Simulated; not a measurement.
```xyz
22

C     3.012   -0.967    0.632
C     2.070   -0.306   -0.358
C     0.604   -0.531   -0.022
C    -0.338    0.140   -1.008
C    -1.815   -0.150   -0.768
C    -2.328    0.317    0.596
C    -2.186    1.799    0.751
O    -1.584    2.349    1.632
H     2.855   -2.049    0.665
H     2.854   -0.581    1.643
H     4.058   -0.791    0.371
H     2.271   -0.683   -1.368
H     2.267    0.771   -0.392
H     0.414   -0.159    0.991
H     0.398   -1.609    0.002
H    -0.082   -0.181   -2.024
H    -0.166    1.224   -0.984
H    -2.409    0.328   -1.554
H    -1.998   -1.225   -0.858
H    -1.813   -0.176    1.422
H    -3.396    0.082    0.674
H    -2.688    2.399   -0.044
```

Total charge 0; spin multiplicity 1.

(1) List the B3LYP/def2-TZVPP orbital energies in eV. (Best estimate.)

Results:

(1) The program gave: Occupied: -520.52, -279.27, -277.12, -277.11, -276.79, -276.62, -276.62, -276.42, -28.77, -22.51, -21.46, -19.94, -18.25, -16.57, -16.04, -15.41, -13.37, -13.06, -12.68, -12.37, -11.76, -11.46, -11.15, -10.74, -10.46, -10.15, -9.63, -9.39, -9.04, -8.90, -8.80, -7.10. Lowest empty: -0.94, 0.85, 1.11, 1.38, 1.73, 1.90, 2.23, 2.53.

B3LYP here is the variant with VWN-RPA as its local correlation; programs differ in this.
